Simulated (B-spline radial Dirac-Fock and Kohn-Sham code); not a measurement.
X-ray scattering factor of Fm²⁰⁺

System: the Fm²⁰⁺ ion in the configuration [Xe] 4f14 5d10 6s2.

Model: Dirac-Fock densities. Program: a radial finite-basis atomic code. f₀ is the Fourier transform of the spherical electron density, S the Waller-Hartree incoherent function, and s = sin θ/λ.

```
s (Å⁻¹)      f₀       S
      0  80.000   0.000
   0.06  79.611   0.372
   0.07  79.471   0.504
   0.09  79.130   0.822
   0.11  78.709   1.207
   0.14  77.932   1.898
   0.17  76.992   2.699
   0.22  75.104   4.207
   0.27  72.880   5.837
   0.33  69.882   7.838
   0.41  65.555  10.469
   0.51  60.029  13.663
   0.64  53.275  17.703
   0.79  46.599  22.128
   0.98  39.916  27.250
   1.22  33.546  32.950
   1.52  27.454  38.615
   1.88  21.842  43.853
   2.34  17.035  49.423
   2.91  13.834  55.245
   3.61  11.471  60.695
   4.49   8.867  65.194
   5.58   6.480  68.817
```

f₀ starts at the number of electrons, 80, and has fallen to half at s ≈ 0.98 Å⁻¹. The sum of ⟨r²⟩ over the electrons is 14.75 bohr².

Values without a named source are computed, but for edge energies of neutral atoms, which are taken from tables.
